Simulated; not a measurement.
Input (B2PLYP/def2-TZVPD) for methyl isocyanide in a triplet state (its ground state is a singlet), a single point at a fixed C3v geometry:

Input:
```yaml
crystal:
  periodic: [false, false, false]
  atoms:
    - {symbol: C, position_ang: [-1.10482799, 0.00685239, -0.02645507]}
    - {symbol: N, position_ang: [0.31271397, -0.00193952, 0.00748792]}
    - {symbol: C, position_ang: [1.47683890, -0.00915969, 0.03536285]}
    - {symbol: H, position_ang: [-1.46003960, -0.68901516, -0.78610308]}
    - {symbol: H, position_ang: [-1.49901660, -0.29209176, 0.94448251]}
    - {symbol: H, position_ang: [-1.46200701, 1.00852736, -0.26424163]}
basis:
  gaussian:
    orbitals: def2-TZVPD
hamiltonian:
  xc: {name: B2PLYP}
magnetization: {spin_polarized: true, initial_magnetization: 2}
correlation: {electrons: outside_noble_gas}
```

End of the output:

```
integrals: 0.13 GiB planned
929 factors; integrals over basis functions are off by at most 9.9e-4 eV
mean field: 0.60 GiB planned
mean field evaluation 1: about -3595.7812 eV, gradient 2.9e1 eV
mean field evaluation 2: about -3595.8291 eV, gradient 2.9e1 eV
mean field evaluation 4: about -3599.2870 eV, gradient 5.6e0 eV
mean field evaluation 8: about -3599.4570 eV, gradient 3.0e-1 eV
mean field evaluation 16: about -3599.4612 eV, gradient 1.4e-3 eV
mean field evaluation 32: about -3599.4016 eV, gradient 3.3e0 eV
mean field -3599.46124506 eV, -132.2777609534 hartree, gradient 8.4e-10 eV, S^2 2.028573; 2 other end points of the search recorded, 0 dependent functions left out
3 core orbitals not correlated
reference -3599.46138644 eV, -132.2777661492 hartree; 9, 7 occupied and 126, 128 virtual orbitals, 929 factors
second order -15.33412829 eV of doubles, -0.00000000 eV of singles
Total energy: -3603.60160108 eV, -132.4299162309 hartree
```
